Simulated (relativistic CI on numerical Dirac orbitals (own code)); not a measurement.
Line list: Forbidden lines, No⁵³⁺

These numbers are calculated, not measured: Dirac-Coulomb-Breit CI, KLI orbitals optimised for each configuration, QED by a radiative potential, unscaled Slater integrals (own radial code, finite nucleus).

Configuration list (outside the closed core [Ar] 3d10): 4s2.4p6.4d10.4f3, 4s2.4p6.4d9.4f4, 4s2.4p5.4d10.4f4, 4s2.4p6.4d10.4f2.5s, 4s2.4p6.4d10.4f2.5p, 4s2.4p4.4d10.4f5, 4s2.4p6.4d10.4f.5s2, 4s.4p6.4d10.4f4, 4s2.4p6.4d9.4f3.5s, 4s2.4p6.4d10.4f.5s.5p, 4s2.4p6.4d10.4f2.5d, 4s2.4p6.4d9.4f2.5s2, 4s2.4p6.4d10.4f.5p2, 4s2.4p6.4d10.4f.5s.5d, 4s2.4p6.4d9.4f3.5p, 4s2.4p6.4d10.4f2.5f, 4p6.4d10.4f5, 4s2.4p6.4d10.4f.5p.5d, 4s2.4p6.4d10.4f2.5g, 4s2.4p6.4d10.4f2.6s, 4s2.4p5.4d10.4f3.5s, 4s2.4p6.4d10.4f.5d2, 4s2.4p5.4d10.4f2.5s2, 4s2.4p6.4d10.4f2.6p, 4s2.4p6.4d10.4f2.6d, 4s2.4p6.4d10.4f2.6g, 4s.4p6.4d10.4f2.5s2, 4s2.4p6.4d10.4f2.7s, 4p6.4d10.4f4.5s. Levels of other configurations are missing.

| λ vac (Å) | Lower | Upper | Type | A (s⁻¹) | gf | Branching (%) |
| --- | --- | --- | --- | --- | --- | --- |
| 364.83 | 4s2.4p6.4d10.4f3 4I°_11/2 [4] | 4s2.4p6.4d10.4f3 2H°_11/2 [21] | M1 | 3.84e+04 | 9.21e-06 | 23.1 |
| 369.34 | 4s2.4p6.4d10.4f3 2K°_13/2 [6] | 4s2.4p6.4d10.4f3 2I°_13/2 [28] | M1 | 4.01e+04 | 1.15e-05 | 41.3 |
| 382.40 | 4s2.4p6.4d10.4f3 4D°_5/2 [13] | 4s2.4p6.4d10.4f3 2F°_7/2 [32] | M1 | 1.31e+05 | 2.29e-05 | 71.0 |
| 407.84 | 4s2.4p6.4d10.4f3 2L°_15/2 [10] | 4s2.4p6.4d10.4f3 2L°_17/2 [29] | M1 | 8.71e+04 | 3.91e-05 | 98.0 |
| 420.77 | 4s2.4p6.4d10.4f3 4D°_5/2 [13] | 4s2.4p6.4d10.4f3 2F°_5/2 [31] | M1 | 1.51e+05 | 2.40e-05 | 39.0 |
| 422.87 | 4s2.4p6.4d10.4f3 2G°_9/2 [5] | 4s2.4p6.4d10.4f3 2H°_11/2 [21] | M1 | 1.07e+05 | 3.43e-05 | 64.1 |
| 428.91 | 4s2.4p6.4d10.4f3 4I°_9/2 [1] | 4s2.4p6.4d10.4f3 2G°_9/2 [5] | M1 | 1.33e+05 | 3.68e-05 | 99.6 |
| 443.43 | 4s2.4p6.4d10.4f3 2G°_9/2 [5] | 4s2.4p6.4d10.4f3 2H°_9/2 [19] | M1 | 1.93e+05 | 5.70e-05 | 65.9 |
| 443.64 | 4s2.4p6.4d10.4f3 4I°_11/2 [4] | 4s2.4p6.4d10.4f3 4I°_13/2 [17] | M1 | 3.18e+05 | 1.31e-04 | 91.3 |
| 458.18 | 4s2.4p6.4d10.4f3 4S°_3/2 [8] | 4s2.4p6.4d10.4f3 4S°_3/2 [23] | M1 | 2.17e+05 | 2.73e-05 | 80.6 |
| 470.53 | 4s2.4p6.4d10.4f3 4F°_5/2 [7] | 4s2.4p6.4d10.4f3 2G°_7/2 [22] | M1 | 1.34e+05 | 3.56e-05 | 60.9 |
| 478.69 | 4s2.4p6.4d10.4f3 2K°_13/2 [6] | 4s2.4p6.4d10.4f3 4I°_15/2 [20] | M1 | 8.61e+04 | 4.73e-05 | 54.7 |
| 479.05 | 4s2.4p6.4d10.4f3 4G°_7/2 [11] | 4s2.4p6.4d10.4f3 4G°_9/2 [25] | M1 | 1.75e+05 | 6.01e-05 | 70.8 |
| 497.85 | 4s2.4p6.4d10.4f3 2I°_11/2 [15] | 4s2.4p6.4d10.4f3 2I°_11/2 [26] | M1 | 9.07e+04 | 4.05e-05 | 63.5 |
| 499.52 | 4s2.4p6.4d10.4f3 4G°_5/2 [3] | 4s2.4p6.4d10.4f3 4D°_5/2 [13] | M1 | 8.05e+04 | 1.81e-05 | 57.6 |
| 511.44 | 4s2.4p6.4d10.4f3 4I°_9/2 [1] | 4s2.4p6.4d10.4f3 4I°_11/2 [4] | M1 | 2.17e+05 | 1.02e-04 | 100.0 |
| 523.57 | 4s2.4p6.4d10.4f3 2D°_3/2 [2] | 4s2.4p6.4d10.4f3 4S°_3/2 [8] | M1 | 1.04e+05 | 1.71e-05 | 94.6 |
| 531.71 | 4s2.4p6.4d10.4f3 2D°_3/2 [2] | 4s2.4p6.4d10.4f3 4F°_5/2 [7] | M1 | 1.08e+05 | 2.74e-05 | 91.7 |
| 561.23 | 4s2.4p6.4d10.4f3 4G°_5/2 [3] | 4s2.4p6.4d10.4f3 4G°_7/2 [11] | M1 | 1.39e+05 | 5.26e-05 | 97.1 |
| 570.98 | 4s2.4p6.4d10.4f3 2L°_15/2 [10] | 4s2.4p6.4d10.4f3 4I°_15/2 [20] | M1 | 7.07e+04 | 5.53e-05 | 44.9 |

Terms are leading LS components. Brackets give the number of a level in order of energy, since labels repeat. The list gives strong lines, with weight on those to low levels, among the lowest 400 of 9933 levels, so that lines to higher ones, which can be the strongest, are missing. Levels whose partners in the same complex of configurations lie outside the list can be far off, and so can their lines. Rates are taken at the computed energies, electric ones in the length gauge.

At this charge energies of transitions that change n are usually good to better than 1 %, and those within a shell (Δn = 0) to a few per cent.

LS names give the leading component of a level, which can be under half, so a name can repeat, a term be missing and a line seem to break the LS rules.

Run time: the calculation behind this took 14 s of wall time on one thread (processor not recorded).
